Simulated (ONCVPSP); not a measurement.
**PBE ONCV dataset for lead, fully relativistic all-electron reference.**

Input for ONCVPSP 4.0.1:

```
# ATOM AND REFERENCE CONFIGURATION
# atsym  z   nc   nv     iexc    psfile
  Pb 82.00   12    3        4      upf
#
#   n    l    f
    1    0    2.00
    2    0    2.00
    2    1    6.00
    3    0    2.00
    3    1    6.00
    3    2   10.00
    4    0    2.00
    4    1    6.00
    4    2   10.00
    4    3   14.00
    5    0    2.00
    5    1    6.00
    5    2   10.00
    6    0    2.00
    6    1    2.00
#
# PSEUDOPOTENTIAL AND OPTIMIZATION
# lmax
    2
#
#   l,   rc,      ep,       ncon, nbas, qcut
    0    2.10    0.00    5    9    2.60
    1    2.90    0.00    3    8    3.10
    2    1.40    0.00    4    8    6.20
#
# LOCAL POTENTIAL
# lloc, lpopt,  rc(5),   dvloc0
    4    4    1.05    4.00
#
# VANDERBILT-KLEINMAN-BYLANDER PROJECTORs
# l, nproj, debl
    0    2    0.40
    1    2    1.10
    2    2    4.00
#
# MODEL CORE CHARGE
# icmod, fcfact, rcfact
    0    0.00    0.00
#
# LOG DERIVATIVE ANALYSIS
# epsh1, epsh2, depsh
   -2.00    5.00    0.02
#
# OUTPUT GRID
# rlmax, drl
    6.00    0.01
#
# TEST CONFIGURATIONS
# ncnf
    4
# nvcnf
#   n    l    f
    3
    5    2   10.00
    6    0    2.00
    6    1    1.00
#
    3
    5    2   10.00
    6    0    2.00
    6    1    0.00
#
    3
    5    2   10.00
    6    0    1.00
    6    1    0.00
#
    3
    5    2   10.00
    6    0    1.00
    6    1    3.00
#
```

Command:

```bash
oncvpspr.x < Pb.dat > Pb.out
```

The program printed (shortened: citation, most of the input echo, consistency checks and plot data are left out):

```
ONCVPSP  (Optimized Norm-Conservinng Vanderbilt PSeudopotential)
relativistic version 4.0.1

#   n    l    f        energy (Ha)
    1    0    2.00    -3.2332586D+03
    2    0    2.00    -5.7778056D+02
    2    1    6.00    -4.7429649D+02    -5.5477593D+02
    3    0    2.00    -1.3867542D+02
    3    1    6.00    -1.1035587D+02    -1.2831276D+02
    3    2   10.00    -8.9539804D+01    -9.3359952D+01
    4    0    2.00    -3.1392956D+01
    4    1    6.00    -2.2515187D+01    -2.6910538D+01
    4    2   10.00    -1.4404637D+01    -1.5224739D+01
    4    3   14.00    -4.7835265D+00    -4.9683957D+00
    5    0    2.00    -5.2800029D+00
    5    1    6.00    -2.9313233D+00    -3.7523060D+00
    5    2   10.00    -7.3721671D-01    -8.3210943D-01
    6    0    2.00    -4.4049721D-01
    6    1    2.00    -1.1459955D-01    -1.6833989D-01

Reference configufation results
  iterations    22
  all-electron total energy (Ha)   -2.09285642D+04

Begin loop to  construct optimized pseudo wave functions
and semi-local pseudopoentials for all angular momenta

WARNING wellstate: negative energy specified for n= 7 l=  0
WARNING scattering state with energy  0.25000000
WARNING will be used for the first projector

   Wellstate for l =  0  n =  7 kap= -1
     eigenvalue =   0.2500
     asymptotic potential =   0.7500
     half-point radius =  5.7684

Calculating optimized projector #   1

 for l=   0

    Fraction of norm inside rc  0.444187
    Optimizing pswf for qcut=   2.60 a_B^-1,  ecut=   3.39 Ha
    Residual kinetic energy error=  2.41D-02 Ha

    Energy error per electron        Cutoff
         Ha          eV             Ha
         0.01000     0.27211        4.79
         0.00100     0.02721       35.04
         0.00010     0.00272       47.35
         0.00001     0.00027       53.64

Calculating optimized projector #   2

 for l=   0

    Fraction of norm inside rc  0.131162
    Optimizing pswf for qcut=   2.60 a_B^-1,  ecut=   3.39 Ha
    Residual kinetic energy error=  1.69D-02 Ha

    Energy error per electron        Cutoff
         Ha          eV             Ha
         0.01000     0.27211        3.95
         0.00100     0.02721       18.78
         0.00010     0.00272       58.52
         0.00001     0.00027       68.29

   Wellstate for l =  1  n =  8 kap= -2
     eigenvalue =   0.9854
     asymptotic potential =   1.4854
     half-point radius =  6.4421

Calculating optimized projector #   1

 for l=   1

    Fraction of norm inside rc  0.379805
    Optimizing pswf for qcut=   3.11 a_B^-1,  ecut=   4.82 Ha
    Residual kinetic energy error=  5.90D-05 Ha

    Energy error per electron        Cutoff
         Ha          eV             Ha
         0.01000     0.27211        0.96
         0.00100     0.02721        2.84
         0.00010     0.00272        4.47
         0.00001     0.00027       22.23

Calculating optimized projector #   2

 for l=   1

    Fraction of norm inside rc  0.142087
    Optimizing pswf for qcut=   3.11 a_B^-1,  ecut=   4.82 Ha
    Residual kinetic energy error=  5.75D-04 Ha

    Energy error per electron        Cutoff
         Ha          eV             Ha
         0.01000     0.27211        2.53
         0.00100     0.02721        4.44
         0.00010     0.00272        9.44
         0.00001     0.00027       29.41

   Wellstate for l =  1  n =  8 kap=  1
     eigenvalue =   0.9317

Calculating optimized projector #   1

 for l=   1

    Fraction of norm inside rc  0.533916
    Optimizing pswf for qcut=   3.11 a_B^-1,  ecut=   4.82 Ha
    Residual kinetic energy error=  5.38D-05 Ha

    Energy error per electron        Cutoff
         Ha          eV             Ha
         0.01000     0.27211        1.33
         0.00100     0.02721        1.98
         0.00010     0.00272        4.20
         0.00001     0.00027       23.50

Calculating optimized projector #   2

 for l=   1

    Fraction of norm inside rc  0.139056
    Optimizing pswf for qcut=   3.11 a_B^-1,  ecut=   4.82 Ha
    Residual kinetic energy error=  4.80D-04 Ha

    Energy error per electron        Cutoff
         Ha          eV             Ha
         0.01000     0.27211        2.21
         0.00100     0.02721        4.11
         0.00010     0.00272        9.75
         0.00001     0.00027       31.74

   Wellstate for l =  2  n =  7 kap= -3
     eigenvalue =   3.2628
     asymptotic potential =   3.7628
     half-point radius =  2.9174

Calculating optimized projector #   1

 for l=   2

    Fraction of norm inside rc  0.624401
    Optimizing pswf for qcut=   6.21 a_B^-1,  ecut=  19.25 Ha
    Residual kinetic energy error=  6.70D-03 Ha

    Energy error per electron        Cutoff
         Ha          eV             Ha
         0.01000     0.27211       18.44
         0.00100     0.02721       36.32
         0.00010     0.00272      106.54
         0.00001     0.00027      123.51

Calculating optimized projector #   2

 for l=   2

    Fraction of norm inside rc  0.075302
    Optimizing pswf for qcut=   6.21 a_B^-1,  ecut=  19.25 Ha
    Residual kinetic energy error=  9.07D-03 Ha

    Energy error per electron        Cutoff
         Ha          eV             Ha
         0.01000     0.27211       18.99
         0.00100     0.02721       24.39
         0.00010     0.00272       45.62
         0.00001     0.00027      104.22

   Wellstate for l =  2  n =  7 kap=  2
     eigenvalue =   3.1679

Calculating optimized projector #   1

 for l=   2

    Fraction of norm inside rc  0.661458
    Optimizing pswf for qcut=   6.21 a_B^-1,  ecut=  19.25 Ha
    Residual kinetic energy error=  1.05D-02 Ha

    Energy error per electron        Cutoff
         Ha          eV             Ha
         0.01000     0.27211       19.48
         0.00100     0.02721       57.80
         0.00010     0.00272      113.18
         0.00001     0.00027      128.64

Calculating optimized projector #   2

 for l=   2

    Fraction of norm inside rc  0.076336
    Optimizing pswf for qcut=   6.21 a_B^-1,  ecut=  19.25 Ha
    Residual kinetic energy error=  1.30D-02 Ha

    Energy error per electron        Cutoff
         Ha          eV             Ha
         0.01000     0.27211       19.83
         0.00100     0.02721       26.70
         0.00010     0.00272       60.36
         0.00001     0.00027      110.57

Construct Vanderbilt / Kleinmman-Bylander projectors

B matrix Hermiticity error, ll=  0  kap= -1
   1   2    4.6980D-05

  Orthonormal projector coefficients  1.5250E+01  4.4408E+00

B matrix Hermiticity error, ll=  1  kap= -2
   1   2   -4.6429D-05

  Orthonormal projector coefficients  5.3428E+00  4.2634E-01

B matrix Hermiticity error, ll=  1  kap=  1
   1   2   -5.5540D-05

  Orthonormal projector coefficients  5.6210E+00  4.5082E-01

B matrix Hermiticity error, ll=  2  kap= -3
   1   2   -6.7252D-04

  Orthonormal projector coefficients  3.6744E+00  1.2043E+00

B matrix Hermiticity error, ll=  2  kap=  2
   1   2   -7.1220D-04

  Orthonormal projector coefficients  3.9303E+00  1.7864E+00

 Orthonormal scalar projector coefficients, l =  1
  5.4198E+00  4.3953E-01  9.8042E-03  9.0818E-04

 Orthonormal spin-orbit projector coefficients, l =  1
 -5.1919E-01  3.1098E-01  2.6378E-02 -1.9921E-02

 Orthonormal scalar projector coefficients, l =  2
  3.7170E+00  1.4604E+00  3.2821E-02  3.6976E-03

 Orthonormal spin-orbit projector coefficients, l =  2
 -5.2703E-01  1.8360E-01  5.9264E-02 -5.1056E-02

Pseudoatom total energy  -59.770745

Diagnostic tests using Vanderbilt-Kleinman-Bylander pseudopotentials
  relativistic with J = L +/- 1/2 projectors

   l  kap   rcore       rmatch      e in        delta e    norm test   slope test

   0  -1   2.1088760   2.1729061  -0.4404972  -0.0000020   1.0000548   1.0000713
   0  -1   2.1088760   2.1729061   0.2500000   0.0000009   1.0001572   1.0001572

   1  -2   2.9130102   3.0014555  -0.1145995   0.0000174   1.0001010   1.0008403
   1   1   2.9130102   3.0014555  -0.1683399   0.0000202   1.0000333   1.0002390
   1  -2   2.9130102   3.0014555   0.9854004   0.0000070   1.0001058   1.0001058
   1   1   2.9130102   3.0014555   0.9388579   0.0000356   1.0000385   1.0000385

   2  -3   1.4040687   1.4466993  -0.7372167  -0.0000127   1.0001477   1.0002077
   2   2   1.4040687   1.4466993  -0.8321094   0.0000243   1.0001641   1.0001632
   2  -3   1.4040687   1.4466993   3.2627833   0.0000999   1.0005580   1.0005580
   2   2   1.4040687   1.4466993   3.2355485   0.0001399   1.0005462   1.0005462

Diagnostic tests using Vanderbilt-Kleinman-Bylander pseudopotentials
  relativistic with scalar and spin-orbit non-local projectors

   l  kap   rcore       rmatch      e in        delta e    norm test   slope test

   0  -1   2.1088760   2.1729061  -0.4404972  -0.0000020   1.0000548   1.0000713
   0  -1   2.1088760   2.1729061   0.2500000   0.0000009   1.0001572   1.0001572

   1  -2   2.9130102   3.0014555  -0.1145995  -0.0001133   0.9998451   0.9953168
   1   1   2.9130102   3.0014555  -0.1683399  -0.0001429   0.9999120   0.9984474
   1  -2   2.9130102   3.0014555   0.9854004  -0.0000372   0.9999980   0.9999980
   1   1   2.9130102   3.0014555   0.9388579   0.0000331   1.0000109   1.0000109

   2  -3   1.4040687   1.4466993  -0.7372167  -0.0005085   1.0000944   0.9994942
   2   2   1.4040687   1.4466993  -0.8321094  -0.0004735   1.0001167   0.9995672
   2  -3   1.4040687   1.4466993   3.2627833   0.0000991   1.0005501   1.0005501
   2   2   1.4040687   1.4466993   3.2355485   0.0001353   1.0005647   1.0005647

Ghost test for J = L + 1/2

 Testing for bound ghosts
   n   l    E NL Schr. Eq   E Basis Diag.   E Cutoff

       0                       -2.556108     78.11  WARNING - GHOST(-)
   1   0       -0.440499       -0.439302     78.11

       1                       -0.306926     35.57  WARNING - GHOST(-)
   2   1       -0.114582       -0.112119     35.57

   3   2       -0.737229       -0.735607    174.81

 Testing for highly-localized positive-energy ghosts
       l    <radius>/rc     E Basis Diag.   E Cutoff

Ghost test for J = L - 1/2

 Testing for bound ghosts
   n   l    E NL Schr. Eq   E Basis Diag.   E Cutoff

       0                       -2.556108     78.11  WARNING - GHOST(-)
   1   0       -0.440499       -0.439302     78.11

   2   1       -0.168320       -0.167535     35.57

   3   2       -0.832085       -0.831004    174.81

 Testing for highly-localized positive-energy ghosts
       l    <radius>/rc     E Basis Diag.   E Cutoff

       1        0.257766        0.397158     35.57  WARNING - GHOST(+)

Test configuration 0

   n   l kap    f        eae           eps        diff
   1   0  -1  2.0000-3233.25864705
   2   0  -1  2.0000 -577.78055701
   2   1  -2  4.0000 -474.29649308
   2   1   1  2.0000 -554.77593486
   3   0  -1  2.0000 -138.67541987
   3   1  -2  4.0000 -110.35586917
   3   1   1  2.0000 -128.31275636
   3   2  -3  6.0000  -89.53980432
   3   2   2  4.0000  -93.35995151
   4   0  -1  2.0000  -31.39295619
   4   1  -2  4.0000  -22.51518723
   4   1   1  2.0000  -26.91053785
   4   2  -3  6.0000  -14.40463661
   4   2   2  4.0000  -15.22473930
   4   3  -4  8.0000   -4.78352651
   4   3   3  6.0000   -4.96839570
   5   0  -1  2.0000   -5.28000292
   5   1  -2  4.0000   -2.93132325
   5   1   1  2.0000   -3.75230603
   5   2  -3  6.0000   -0.73721671   -0.73722937   -1.27E-05
   5   2   2  4.0000   -0.83210943   -0.83208509    2.43E-05
   6   0  -1  2.0000   -0.44049721   -0.44049921   -2.00E-06
   6   1  -2  1.3333   -0.11459955   -0.11458215    1.74E-05
   6   1   1  0.6667   -0.16833989   -0.16831967    2.02E-05

    Total energies and differences
      AE_ref= -2.09285642E+04  AE_tst= -2.09285642E+04  dif=  0.00E+00
      PS_ref= -5.97707452E+01  PS_tst= -5.97707452E+01  dif= -7.11E-15
      PSP excitation error=  7.11E-15

Test configuration 1

   n   l kap    f        eae           eps        diff
   1   0  -1  2.0000-3233.54472680
   2   0  -1  2.0000 -578.06557022
   2   1  -2  4.0000 -474.58155350
   2   1   1  2.0000 -555.06112378
   3   0  -1  2.0000 -138.96020686
   3   1  -2  4.0000 -110.64065949
   3   1   1  2.0000 -128.59756568
   3   2  -3  6.0000  -89.82455071
   3   2   2  4.0000  -93.64470225
   4   0  -1  2.0000  -31.67765861
   4   1  -2  4.0000  -22.79987406
   4   1   1  2.0000  -27.19524133
   4   2  -3  6.0000  -14.68929212
   4   2   2  4.0000  -15.50940254
   4   3  -4  8.0000   -5.06814988
   4   3   3  6.0000   -5.25302279
   5   0  -1  2.0000   -5.56442480
   5   1  -2  4.0000   -3.21593631
   5   1   1  2.0000   -4.03681268
   5   2  -3  6.0000   -1.02043892   -1.02031188    1.27E-04
   5   2   2  4.0000   -1.11571372   -1.11549057    2.23E-04
   6   0  -1  2.0000   -0.70535193   -0.70560795   -2.56E-04
   6   1  -2  0.6667   -0.34451529   -0.34467959   -1.64E-04
   6   1   1  0.3333   -0.41253901   -0.41282185   -2.83E-04

    Total energies and differences
      AE_ref= -2.09285642E+04  AE_tst= -2.09283180E+04  dif=  2.46E-01
      PS_ref= -5.97707452E+01  PS_tst= -5.95245182E+01  dif=  2.46E-01
      PSP excitation error= -6.23E-05

Test configuration 2

   n   l kap    f        eae           eps        diff
   1   0  -1  2.0000-3233.88352315
   2   0  -1  2.0000 -578.40222578
   2   1  -2  4.0000 -474.91829729
   2   1   1  2.0000 -555.39812362
   3   0  -1  2.0000 -139.29634715
   3   1  -2  4.0000 -110.97680243
   3   1   1  2.0000 -128.93375457
   3   2  -3  6.0000  -90.16062050
   3   2   2  4.0000  -93.98078345
   4   0  -1  2.0000  -32.01354517
   4   1  -2  4.0000  -23.13571015
   4   1   1  2.0000  -27.53112843
   4   2  -3  6.0000  -15.02505558
   4   2   2  4.0000  -15.84518757
   4   3  -4  8.0000   -5.40382776
   4   3   3  6.0000   -5.58871205
   5   0  -1  2.0000   -5.89935228
   5   1  -2  4.0000   -3.55087706
   5   1   1  2.0000   -4.37177459
   5   2  -3  6.0000   -1.35205134   -1.35220280   -1.51E-04
   5   2   2  4.0000   -1.44807238   -1.44804370    2.87E-05
   6   0  -1  2.0000   -1.00812234   -1.00903860   -9.16E-04
   6   1  -2  0.0000   -0.60983840   -0.60983840    0.00E+00
   6   1   1  0.0000   -0.69282913   -0.69282913    0.00E+00

    Total energies and differences
      AE_ref= -2.09285642E+04  AE_tst= -2.09278181E+04  dif=  7.46E-01
      PS_ref= -5.97707452E+01  PS_tst= -5.90240028E+01  dif=  7.47E-01
      PSP excitation error= -5.93E-04

Test configuration 3

   n   l kap    f        eae           eps        diff
   1   0  -1  2.0000-3234.32830004
   2   0  -1  2.0000 -578.84189376
   2   1  -2  4.0000 -475.35796284
   2   1   1  2.0000 -555.83825672
   3   0  -1  2.0000 -139.73557115
   3   1  -2  4.0000 -111.41601204
   3   1   1  2.0000 -129.37302420
   3   2  -3  6.0000  -90.59963660
   3   2   2  4.0000  -94.41980074
   4   0  -1  2.0000  -32.45244215
   4   1  -2  4.0000  -23.57442860
   4   1   1  2.0000  -27.96999859
   4   2  -3  6.0000  -15.46356405
   4   2   2  4.0000  -16.28375647
   4   3  -4  8.0000   -5.84215016
   4   3   3  6.0000   -6.02706446
   5   0  -1  2.0000   -6.33575716
   5   1  -2  4.0000   -3.98607953
   5   1   1  2.0000   -4.80782465
   5   2  -3  6.0000   -1.77662868   -1.77537224    1.26E-03
   5   2   2  4.0000   -1.87455493   -1.87303192    1.52E-03
   6   0  -1  1.0000   -1.37694797   -1.37695640   -8.43E-06
   6   1  -2  0.0000   -0.93222998   -0.93222998    0.00E+00
   6   1   1  0.0000   -1.03356406   -1.03356406    0.00E+00

    Total energies and differences
      AE_ref= -2.09285642E+04  AE_tst= -2.09266271E+04  dif=  1.94E+00
      PS_ref= -5.97707452E+01  PS_tst= -5.78325046E+01  dif=  1.94E+00
      PSP excitation error= -1.15E-03

Test configuration 4

   n   l kap    f        eae           eps        diff
   1   0  -1  2.0000-3233.32553620
   2   0  -1  2.0000 -577.84567900
   2   1  -2  4.0000 -474.36151887
   2   1   1  2.0000 -554.84105176
   3   0  -1  2.0000 -138.74094284
   3   1  -2  4.0000 -110.42138627
   3   1   1  2.0000 -128.37825075
   3   2  -3  6.0000  -89.60521092
   3   2   2  4.0000  -93.42533873
   4   0  -1  2.0000  -31.45868151
   4   1  -2  4.0000  -22.58085606
   4   1   1  2.0000  -26.97624255
   4   2  -3  6.0000  -14.47023145
   4   2   2  4.0000  -15.29034849
   4   3  -4  8.0000   -4.84911110
   4   3   3  6.0000   -5.03398446
   5   0  -1  2.0000   -5.34557577
   5   1  -2  4.0000   -2.99654294
   5   1   1  2.0000   -3.81779726
   5   2  -3  6.0000   -0.79780438   -0.79661640    1.19E-03
   5   2   2  4.0000   -0.89352114   -0.89229109    1.23E-03
   6   0  -1  1.0000   -0.48032667   -0.47949437    8.32E-04
   6   1  -2  2.0000   -0.13914372   -0.13907665    6.71E-05
   6   1   1  1.0000   -0.19842916   -0.19851099   -8.18E-05

    Total energies and differences
      AE_ref= -2.09285642E+04  AE_tst= -2.09282494E+04  dif=  3.15E-01
      PS_ref= -5.97707452E+01  PS_tst= -5.94562792E+01  dif=  3.14E-01
      PSP excitation error=  3.82E-04
```

Note: ghosts flagged at negative energy: s at -69.6 eV, p3/2 at -8.4 eV; GHOST(+) flagged for p1/2 at 10.8 eV. A true bound ghost makes a file unfit for plane-wave use.

The run took about 6.6 s on one core of a shared server CPU.
